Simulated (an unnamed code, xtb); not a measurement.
One start relaxed at several levels (xtb for GFN2-xTB, else the unnamed code in def2-TZVP; the unnamed code runs restricted): Ge3H6, drawn as [GeH3][Ge][GeH3].

```xyz
9

Ge    -0.8083    -0.7783    -0.8929
Ge    -0.1588    -1.4300     1.3163
Ge     0.1068     1.3799    -1.3736
H     -0.7467    -2.8275     1.6382
H     -0.6949    -0.3926     2.3357
H      1.3879    -1.4840     1.4013
H     -0.3081     1.8119    -2.8033
H     -0.4304     2.4061    -0.3437
H      1.6526     1.3147    -1.2780
```
Charge 0, spin multiplicity 1.

The start has about Cs symmetry, which a relaxation tends to keep; saddle points are then followed down their imaginary modes, and whether a run stops on one can hang on numerical noise. Bonds are judged by distance (1.2 times the sum of covalent radii, 1.32 for bridging hydrogen, 1.5 where pieces are held stiffly; atoms across a flat four-ring of two O, N, S or halogen bridges, and doubly bridged s-block atoms, are not joined).

| level | first stationary point | lowering from it (kcal/mol) | final structure | point group | Ge–Ge bonds (Å) | Ge–H bonds (Å) | lowest mode (cm⁻¹) | rough cost (core-s, shared machine) |
|---|---|---|---|---|---|---|---|---|
| GFN2-xTB | probably a shallow saddle point (31i cm⁻¹; another run reaches a lower structure with the same bonds) | 0.0 | same bonds | Cs | 2.473 | 1.513 to 1.519 | 31 | - |
| PBE | saddle of order 2, 89i, 65i cm⁻¹ | 0.5 | same bonds | C2 | 2.506 | 1.553 to 1.562 | 65 | 500 |
| PBE0 | saddle of order 2, 85i, 46i cm⁻¹ | 0.4 | same bonds | C2 | 2.492 | 1.542 to 1.548 | 68 | 1000 |

GFN2-xTB: Another start of this set ends 2.15 kcal/mol lower at this level (bonds 2 Ge–Ge, 6 Ge–H; C1).
PBE: Another start of this set ends 9.11 kcal/mol lower at this level ([GeH2]1[GeH2][GeH2]1; D3h).
PBE0: Another start of this set ends 10.7 kcal/mol lower at this level ([GeH2]1[GeH2][GeH2]1; D3h).
